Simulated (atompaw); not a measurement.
## An all-electron radial function and its pseudo partner (Pu (Z = 94))

Columns: radius, all-electron u(r) and pseudo u(r) of the 7s shell (level -3.85 eV) of plutonium in the configuration [Xe] 4f14 5d10 5f6 6s2 6p6 6d0 7s2 7p0; PBE, scalar-relativistic, PAW (atompaw) scheme, atompaw 4.2.0.5.

| r (bohr) | all-electron | pseudo |
| --- | --- | --- |
| 0.115 | 0.0788 | -0.0417 |
| 0.231 | -0.1144 | -0.0818 |
| 0.346 | 0.0048 | -0.1178 |
| 0.462 | 0.1503 | -0.1485 |
| 0.577 | 0.1455 | -0.1720 |
| 0.692 | 0.0397 | -0.1873 |
| 0.808 | -0.0890 | -0.1935 |
| 0.923 | -0.1899 | -0.1900 |
| 1.038 | -0.2466 | -0.1767 |
| 1.154 | -0.2597 | -0.1535 |
| 1.269 | -0.2372 | -0.1215 |
| 1.385 | -0.1889 | -0.0810 |
| 1.500 | -0.1246 | -0.0341 |
| 1.615 | -0.0517 | 0.0183 |
| 1.731 | 0.0249 | 0.0748 |
| 1.846 | 0.0998 | 0.1327 |
| 1.962 | 0.1716 | 0.1914 |
| 2.077 | 0.2372 | 0.2479 |
| 2.192 | 0.2964 | 0.3015 |
| 2.308 | 0.3493 | 0.3513 |
| 2.423 | 0.3949 | 0.3955 |
| 2.538 | 0.4338 | 0.4339 |
| 2.654 | 0.4668 | 0.4668 |
| 2.769 | 0.4937 | 0.4937 |
| 2.885 | 0.5154 | 0.5154 |
| 3.000 | 0.5321 | 0.5321 |

Question: How many radial nodes do the two functions have?

Answer: The all-electron 7s function has n − l − 1 = 6 (the table is too coarse to show those close to the nucleus); the pseudo-wave has 1, since 1 lower shell of the same l stays in the valence.

Question: Is the pseudo-wave norm-conserving?

Answer: No, it belongs to a PAW set: the norm inside the radius is not constrained, and the difference is carried by the augmentation charge.

The atompaw run behind this needed 18 s of wall time on one thread (processor not recorded).
